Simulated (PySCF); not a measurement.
SiH3Cl, SMILES [SiH3]Cl. Heavy atoms are numbered as in [SiH3:1][Cl:2]. Hydrogens are named by the atom that carries them.

Geometry: B3LYP-D3(BJ)/def2-TZVP. The isomer is the one that the SMILES or the coordinates give; other isomers of the formula were not compared.

All values below come from PBE/def2-TZVPD run with PySCF.

Mulliken values depend strongly on the basis, most of all with diffuse functions as here. ESP charges are fitted to the potential on shells at 1.4 to 2.0 van der Waals radii. Atomic charges (e), one atom of each kind:

| atom | ESP fit | IAO | Mulliken | meta-Löwdin |
|---|---|---|---|---|
| Si1 (SiH3) | [?] | 0.63 | 0.31 | 0.52 |
| Cl2 | [?] | -0.31 | -0.24 | -0.28 |
| H on Si1 | [?] | -0.11 | -0.02 | -0.08 |

Question: What belongs in the gaps? (The exact figures need the calculation; the answer reports its results.)

Answer: 
- Si1 (SiH3), ESP fit: 0.11
- Cl2, ESP fit: -0.12
- H on Si1, ESP fit: 0.00
